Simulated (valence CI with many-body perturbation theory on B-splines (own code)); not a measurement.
**Ladder of approximations for Bk26+**

Computed by configuration interaction combined with many-body perturbation theory (CI+MBPT): three valence electrons over a frozen Dirac-Fock core [Xe] 4f14, radial functions for each j: 9 s, 9 p, 10 d, 8 f, 5 g, 3 h, 1 i, with the one-electron correlation potential Σ1, the two-electron term Σ2, the three-electron term Σ3, Breit, model QED; selected CI, second order for the rest (own B-spline code, finite nucleus).

The last digits are not significant, and no measured levels were compared; by estimate large intervals hold to a few tenths of a per cent, small ones and those within an open d or f shell to about a per cent. Only levels of the ground parity were solved; by the run's estimate the other parity begins above the list, which can be wrong where configurations are misplaced.

Each rung adds one term. CI alone is the Dirac-Coulomb CI over the frozen core; QED comes last and gives the full result, which names the levels. Energies are above (5d3/2^3) J=3/2 on the same rung, in eV.

Levels are named by their leading jj configuration (3d3/2^4 stands for four electrons in 3d with j = 3/2), which in mixed levels can hold well under half, so a name can repeat and another be missing. Letters in brackets count levels of one name in rising energy.

```
                    Level  CI alone    + Σ1    + Σ2    + Σ3  + Breit    Full
(5d3/2^2 5d5/2) J=5/2 [a]    13.389  13.560  13.607  13.618   13.382  13.419
    (5d3/2^2 5d5/2) J=3/2    14.809  14.977  14.974  15.002   14.776  14.813
    (5d3/2^2 5d5/2) J=7/2    16.102  16.280  16.180  16.171   15.915  15.953
    (5d3/2^2 5d5/2) J=9/2    16.306  16.481  16.293  16.296   16.036  16.073
    (5d3/2^2 5d5/2) J=1/2    16.138  16.309  16.280  16.304   16.073  16.110
(5d3/2^2 5d5/2) J=5/2 [b]    21.660  21.843  21.706  21.674   21.430  21.469
(5d3/2 5d5/2^2) J=7/2 [a]    29.066  29.407  29.492  29.496   29.026  29.100
    (5d3/2 5d5/2^2) J=9/2    30.367  30.714  30.695  30.707   30.216  30.292
(5d3/2 5d5/2^2) J=3/2 [a]    31.188  31.531  31.682  31.670   31.210  31.285
    (5d3/2 5d5/2^2) J=1/2    31.883  32.228  32.345  32.365   31.900  31.975
(5d3/2 5d5/2^2) J=5/2 [a]    32.442  32.780  32.714  32.677   32.221  32.294
   (5d3/2 5d5/2^2) J=11/2    32.939  33.289  33.065  33.065   32.562  32.638
(5d3/2 5d5/2^2) J=5/2 [b]    34.525  34.876  34.823  34.782   34.305  34.381
(5d3/2 5d5/2^2) J=7/2 [b]    34.871  35.217  35.041  35.010   34.531  34.606
(5d3/2 5d5/2^2) J=3/2 [b]    39.156  39.510  39.648  39.591   39.125  39.202
          (5d5/2^3) J=9/2    45.856  46.373  46.501  46.493   45.778  45.891
          (5d5/2^3) J=3/2    48.945  49.456  49.591  49.556   48.867  48.979
          (5d5/2^3) J=5/2    51.366  51.878  52.164  52.098   51.411  51.523
```

Question: How does the ionisation energy move along the ladder, and which term matters most?

Answer: CI alone 731.30, + Σ1 733.68, + Σ2 734.85, + Σ3 734.85, + Breit 734.34, + QED 734.41 eV. The largest step is Σ1, 2.38 eV. NIST lists 733 ± 4 eV (theoretical).

Timing: the calculation behind this took 82 s of wall time on one thread of Arm Neoverse V1. The host was shared with other jobs.
